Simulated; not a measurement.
`C#C[Si](Cl)(Cl)Cl` + `N[AsH][SiH3]` → `C#CN[AsH][SiH3]` + trichlorosilane  (substitution at a C–Si bond)

Calculated with an electronic-structure code (gas phase, PBE0-D4/def2-TZVP geometries, no zero-point term in ΔE). CCSD(T)/CBS adds triple-zeta CCSD(T) − MP2 to the extrapolated MP2 energy (def2 sets, frozen cores). This one scheme is used for every species. DFT in def2-TZVPP. B3LYP here is the variant with VWN-RPA as its local correlation; programs differ in this. For As outer-core shells are correlated without core-valence functions, which leaves a few kJ/mol of doubt a bond. Scalar relativity is left out up to krypton. Each species was taken in one conformer, which may not be the lowest.

CCSD(T)/CBS gives +91.0 kJ/mol.

(1) Another level gave +71.3 kJ/mol. Which?
A. PBE/def2-TZVPP
B. B3LYP/def2-TZVPP
C. CCSD/def2-TZVPP
D. BHLYP-D4/def2-TZVPP

Largest T1 diagnostic among the species: 0.013.

Answers

(1) B. B3LYP 71.3, BHLYP-D4 77.9, PBE 67.2, CCSD/def2-TZVPP 88.1 kJ/mol.

The D4 term adds +3.3 kJ/mol with B3LYP and +1.7 kJ/mol with PBE0; it sums over pairs of atoms, weighted by their polarisabilities, and B3LYP, whose exchange is more repulsive, gets the larger term. At CCSD(T), def2-SVP lies −19.8 kJ/mol from the extrapolated value and def2-TZVPP −1.5 kJ/mol. From BLYP to BHLYP (50 % exact exchange), in def2-TZVPP and without D4, ΔE moves by +5.5 kJ/mol.

CCSD(T)/CBS has its own doubt, a few kJ/mol and more with outer-core shells, so smaller differences from it don't rank the levels.

Wall times of runs on species here (5 to 11 atoms): PBE0-D4/def2-TZVPP single point (4 runs), 1.4 to 6 s each; CCSD(T)/def2-SVP single point (4 runs), 0.65 to 14 s each; PBE0-D4/def2-TZVP relaxation (4 runs), 6.5 to 49 s each; PBE0-D4/def2-TZVP vibrational analysis (4 runs), 30 s to 5.2 min each. They ran on 2 to 4 threads of various AMD EPYC and Arm Neoverse processors. The hosts were shared, and the program was a development build.
